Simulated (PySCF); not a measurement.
Compound: CH₉NOSi₂.
Geometry (PBE0-D3(BJ)/def2-SVP, Å), atoms numbered from 1 in this order:
```
atom  x, y, z in Å
C1    -0.916   -1.316    0.360
N2    -0.218   -0.061    0.110
Si3   -1.174    1.399    0.222
Si4    1.509   -0.036   -0.089
O5     2.384    0.252    1.300
H6    -1.830   -1.398   -0.254
H7    -1.219   -1.434    1.417
H8    -0.278   -2.176    0.101
H9    -2.307    1.351   -0.756
H10   -1.774    1.561    1.586
H11   -0.287    2.559   -0.074
H12    1.886    1.086   -0.983
H13    1.863   -1.377   -0.651
H14    2.353   -0.426    1.982
```

Computed with PySCF at PBE0/pcSseg-1, non-relativistic, on one gas-phase PBE0-D3(BJ)/def2-SVP geometry that isn't relaxed in the solvent. The solvent is an IEF-PCM continuum (Bondi radii, 1.10 Å for H, scaled by 1.2). Specific hydrogen bonds and non-electrostatic terms are outside this model.

```json
{"run": "gas", "E − E(gas) (kcal/mol)": "0.00", "HOMO (eV)": "-7.19", "HOMO–LUMO gap (eV)": "7.68", "dipole (D)": "2.21"}
{"run": "P", "E − E(gas) (kcal/mol)": "-1.76", "HOMO (eV)": "-7.12", "HOMO–LUMO gap (eV)": "7.69", "dipole (D)": "2.43"}
{"run": "Q", "E − E(gas) (kcal/mol)": "-4.38", "HOMO (eV)": "-7.06", "HOMO–LUMO gap (eV)": "7.70", "dipole (D)": "2.79"}
```

Question: The runs were made in acetone and cyclohexane. Which run belongs to which solvent?

Answer: P = cyclohexane, Q = acetone. The dielectric constants are 2.017 (cyclohexane), 20.49 (acetone), and the energy falls further as ε rises. In this model the ground state sees the solvent through ε alone.

Question: How constant is the ratio of the lowering to (ε − 1)/(2ε + 1)?

Answer: 
| solvent | (ε − 1)/(2ε + 1) | E − E(gas) (kcal/mol) | ratio (kcal/mol) | polarisation term (kcal/mol) |
| --- | --- | --- | --- | --- |
| cyclohexane | 0.202 | -1.76 | -8.7 | -1.84 |
| acetone | 0.464 | -4.38 | -9.4 | -4.89 |

The ratio changes by +8.3 % in size from cyclohexane to acetone. The polarisation term is half the interaction of the solute with the induced surface charges.

Time and hardware: 3 timed runs behind this (PBE0/pcSseg-1 NMR shielding; inputs of 14 atoms) needed 9.6 to 11 s of wall time each, on one thread of Arm Neoverse V2. The hosts were shared with other jobs.
